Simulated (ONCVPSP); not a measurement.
# Cutoff test, Th, ONCV

```
Element                 : thorium
Generator               : ONCVPSP 4.0.1
Type                    : optimised norm-conserving Vanderbilt (ONCV)
Functional              : PBEsol
Relativity              : scalar-relativistic
Frozen core             : [Xe] 4f14 5d10
Valence charge          : 12
Reference configuration : 5f1 6s2 6p6 6d1 7s2
Partial waves           : 6s+7s: rc 2.70 bohr, ncon 4, nbas 8, qcut 5.8 1/bohr, 2 projectors; 6p: rc 2.80 bohr, ncon 3, nbas 7, qcut 6.1 1/bohr, 2 projectors, debl 3.9 Ha; 6d: rc 4.00 bohr, ncon 4, nbas 9, qcut 3.2 1/bohr, 2 projectors, debl 0.5 Ha; 5f: rc 2.15 bohr, ncon 4, nbas 8, qcut 7.2 1/bohr, 2 projectors, debl 3.9 Ha
Local potential         : polynomial inside 2.10 bohr (lpopt 5, dvloc0 0 Ha)
Core correction         : Teter function, fcfact 5.25, rcfact 1.5
```

For each optimised wave give the share of its norm inside rc, the residual kinetic energy above qcut (Ha) and the cutoffs (Ha) for errors of 10, 1, 0.1 and 0.01 mHa per electron.

```csv
wave,norm inside rc,residual KE,10 mHa,1 mHa,0.1 mHa,0.01 mHa
6s,0.977,1.6e-08,6.7,9.2,11.2,12.9
7s,0.114,1.7e-08,5.5,8.7,11.1,13.0
6p,0.907,8.6e-09,6.5,10.1,12.6,14.5
p projector 2,0.182,1.6e-06,9.3,13.3,15.7,17.3
6d,0.720,8.8e-06,2.6,3.6,4.4,5.7
d projector 2,0.148,2.1e-05,2.7,3.7,4.7,6.0
5f,0.743,5.0e-05,19.0,22.3,25.4,54.5
f projector 2,0.175,1.9e-03,22.9,30.4,70.8,82.6
```

The occupied waves need 22 Ha and 25 Ha for 1 and 0.1 mHa. Note: no bound ghost flagged; GHOST(+) flagged for d at 33.3 eV, s at 90.0 eV. 2 of 4 tests not solved or not reliable.

The ONCVPSP run behind this took 4.7 s of wall time on one thread (processor not recorded).
